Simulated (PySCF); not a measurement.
Choosing a molecule for a target property.

Each SMILES stands for a single optimised conformer of the isolated species, non-relativistic unless stated; the electronic structure was computed with PySCF and density fitting.

The conformers computed, where there is a choice (atom-mapped SMILES and torsion angles):
- `[CH2:1]=[C:2]([CH3:3])[P:4]([CH3:5])[c:6]1[cH:7][cH:8][cH:9][o:10]1`: C1–C2–P4–C5 -29°, C2–P4–C6–C7 -119°
- `[CH3:1][N:2]([CH3:3])[SiH2:4][SiH:5]([SiH3:6])[SiH3:7]`: C1–N2–Si4–Si5 -156°, N2–Si4–Si5–Si6 36°
- `[CH3:1][C:2](=[O:3])[CH2:4][P:5]1[CH:6]=[CH:7][CH2:8][CH:9]=[CH:10]1`: C1–C2–C4–P5 79°, C2–C4–P5–C6 167°
- `[CH3:1][CH:2]([CH3:3])[O:4][C:5]1=[CH:6][CH:7]=[CH:8][SiH2:9]1`: C1–C2–O4–C5 -151°, C2–O4–C5–C6 -173°
- `[CH3:1][O:2][c:3]1[cH:4][cH:5][cH:6][cH:7][c:8]1[C:9]#[O+:10]`: C1–O2–C3–C4 0°
- `[CH3:1][C:2](=[O:3])[P:4]1[CH:5]=[CH:6][CH:7]([CH3:8])[CH:9]=[CH:10]1`: C1–C2–P4–C5 -50°
- `[NH2:1][C:2](=[O:3])/[C:4]([F:5])=[CH:6]\[Cl:7]`: N1–C2–C4–F5 0°, H–N1–C2–O3 0°, H–N1–C2–O3 180°

The conformers of `COCOCC(=O)N(C)C` and `C#CC[P@]1(=O)C=C(C)CC1` aren't listed.

(1) Wanted: HOMO–LUMO gap below 5.85 eV (PBE0/pcSseg-1) and HOMO energy above -6 eV (PBE0/pcSseg-1), at GFN2-xTB geometries. Which candidate meets both?
A. `COc1ccccc1C#[O+]`
B. `COCOCC(=O)N(C)C`
C. `C1P(C=CCC=1)CC(=O)C`
D. `C#CC[P@]1(CCC(C)=C1)=O`
E. `CC(C)OC1=CC=C[SiH2]1`
F. `C=C(C)P(C)c1ccco1`
G. `CN(C)[SiH2][SiH]([SiH3])[SiH3]`

(2) Wanted: dipole moment below 2 D (PBE0/pcSseg-1) and smallest rotational constant above 0.57 GHz (GFN2-xTB), at GFN2-xTB geometries. Which candidate meets both?
A. `CN(C)[SiH2][SiH]([SiH3])[SiH3]`
B. `NC(=O)/C(F)=C\Cl`
C. `CC(=O)CP1C=CCC=C1`
D. `C1C(C=CP(C=1)C(C)=O)C`
E. `C=C(C)P(C)c1ccco1`

Answers

(1) E. Computed values:
| species | HOMO–LUMO gap | HOMO energy |
| --- | --- | --- |
| COc1ccccc1C#[O+] | 4.44 eV | -11.91 eV |
| CC(C)OC1=CC=C[SiH2]1 | 4.59 eV | -5.76 eV |
| C1P(C=CCC=1)CC(=O)C | 5.79 eV | -6.52 eV |
| CN(C)[SiH2][SiH]([SiH3])[SiH3] | 5.91 eV | -6.38 eV |
| C=C(C)P(C)c1ccco1 | 6.46 eV | -6.63 eV |
| C#CC[P@]1(CCC(C)=C1)=O | 6.95 eV | -7.33 eV |
| COCOCC(=O)N(C)C | 7.86 eV | -7.04 eV |

(2) E. Computed values:
| species | dipole moment | smallest rotational constant |
| --- | --- | --- |
| C=C(C)P(C)c1ccco1 | 1.17 D | 0.770 GHz |
| CN(C)[SiH2][SiH]([SiH3])[SiH3] | 1.35 D | 0.514 GHz |
| CC(=O)CP1C=CCC=C1 | 2.58 D | 0.620 GHz |
| C1C(C=CP(C=1)C(C)=O)C | 2.87 D | 0.687 GHz |
| NC(=O)/C(F)=C\Cl | 3.17 D | 1.118 GHz |

Time and hardware: 9 timed runs behind this (PBE0/pcSseg-1 NMR shielding; inputs of 10 to 23 atoms) needed 26 s to 2.8 min of wall time each (median 57 s), on one thread of various Arm Neoverse and Intel Xeon processors (where recorded). Some hosts were shared with other jobs.
